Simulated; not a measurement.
These are the eigenvalues of the occupied orbitals of an atom or ion with whole-number occupations (hartree). Calculated with a radial shooting solver on a logarithmic mesh with Libxc functionals: Dirac Kohn-Sham, PBE, spin-unpolarised, spherical densities, finite nucleus; Fermi nuclear charge, rms radius of each element as measured or else 0.836 A^(1/3) + 0.57 fm.

orbital  eigenvalue
1s1/2     -5094.341
2s1/2     -980.1068
2p1/2     -948.9798
2p3/2     -745.0644
3s1/2     -254.0924
3p1/2     -239.5434
3p3/2     -191.6632
3d3/2     -168.6821
3d5/2     -159.4105
4s1/2     -68.40540
4p1/2     -61.63247
4p3/2     -48.69365
4d3/2     -37.96829
4d5/2     -35.65793
4f5/2     -21.52822
4f7/2     -20.89061
5s1/2     -16.69378
5p1/2     -13.90729
5p3/2     -10.58199
5d3/2      -6.48808
5d5/2      -5.99190
6s1/2      -3.38740
6p1/2      -2.52947
6p3/2      -1.95756
5f5/2      -1.51129
5f7/2      -1.43766
7s1/2      -0.96217

Which element is it, and in what charge state? The configuration may be excited. Open shells, if any, fill j = l - 1/2 first.

Answer. Z = 99, einsteinium, charge +3: Es3+ in [Rn] 5f9 7s1. The list shows which subshells hold electrons but not how many an open one holds; the 1s level, -5094.3 hartree, gives Z - s = 100.9 by -(Z - s)^2/2, which with screening and relativity narrows Z to a few neighbours, and the depths of the outer levels then fix element, charge and occupations together.

Cost: the calculation behind this took 0.27 s (wall time) on one thread (processor not recorded).
